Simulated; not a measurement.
Relaxation of a periodic cell of 23 atoms, SiB$_{9}$H$_{4}$N$_{9}$ (surface hBN monolayer, adsorbate SiH4), to a largest force component of 0.03 eV/Å in at most 60 steps.

All numbers below come from DFT PBE, scalar-relativistic, plane waves, PAW. Settings: PAW set soft_1, cutoff 420 eV, k mesh 2x2x1, fermi-dirac smearing 0.02 eV, no spin polarisation.

```xyz
23
Lattice="7.5300 0.0000 0.0000 -3.7650 6.5212 0.0000 0.0000 0.0000 13.0000" Properties=species:S:1:pos:R:3
B 0.000 0.000 1.000
N 1.255 0.725 1.000
B -1.255 2.174 1.000
N 0.000 2.898 1.000
B -2.510 4.347 1.000
N -1.255 5.072 1.000
B 2.510 0.000 1.000
N 3.765 0.725 1.000
B 1.255 2.174 1.000
N 2.510 2.898 1.000
B 0.000 4.347 1.000
N 1.255 5.072 1.000
B 5.020 0.000 1.000
N 6.275 0.725 1.000
B 3.765 2.174 1.000
N 5.020 2.898 1.000
B 2.510 4.347 1.000
N 3.765 5.072 1.000
Si 0.470 4.117 3.750
H 0.263 5.498 3.257
H -0.621 3.249 3.257
H 1.768 3.607 3.257
H 0.470 4.117 5.230
```

Problem. Where does it end, and by what steps?

Solution. The run converged. Limits of this set-up: slab without dipole correction, no dispersion correction for a molecule that may bind weakly. After 9 steps the energy has fallen by 0.702 eV; H21 moved furthest, 1.13 Å.

| step | energy less start (eV) | largest force component (eV/Å) | accepted |
| --- | --- | --- | --- |
| 0 | 0.0000 | 0.855 | yes |
| 1 | -0.3990 | 0.318 | yes |
| 2 | -0.5556 | 0.254 | yes |
| 3 | -0.6482 | 0.095 | yes |
| 4 | -0.6871 | 0.051 | yes |
| 5 | -0.6945 | 0.094 | yes |
| 6 | -0.6972 | 0.097 | yes |
| 7 | -0.7006 | 0.032 | yes |
| 8 | -0.7014 | 0.058 | yes |
| 9 | -0.7018 | 0.008 | yes |

```xyz
23
Lattice="7.5300 0.0000 0.0000 -3.7650 6.5212 0.0000 0.0000 0.0000 13.0000" Properties=species:S:1:pos:R:3
B 0.018 -0.012 0.698
N 1.273 0.713 0.698
B -1.237 2.162 0.697
N 0.018 2.886 0.694
B -2.492 4.336 0.697
N -1.237 5.060 0.696
B 2.528 -0.012 0.697
N 3.783 0.713 0.698
B 1.273 2.162 0.696
N 2.528 2.886 0.696
B 0.018 4.336 0.694
N 1.273 5.060 0.695
B 5.038 -0.012 0.697
N 6.293 0.713 0.698
B 3.783 2.162 0.698
N 5.038 2.886 0.698
B 2.528 4.335 0.696
N 3.783 5.060 0.698
Si 0.405 4.160 4.842
H 0.213 5.561 4.365
H -0.738 3.317 4.384
H 1.679 3.616 4.288
H 0.466 4.148 6.332
```

Whether the end is a true minimum wasn't checked by a vibrational analysis.

Time of the run: 84 s on 1 thread of Arm Neoverse V1 (shared host), peak memory 0.72 GiB.
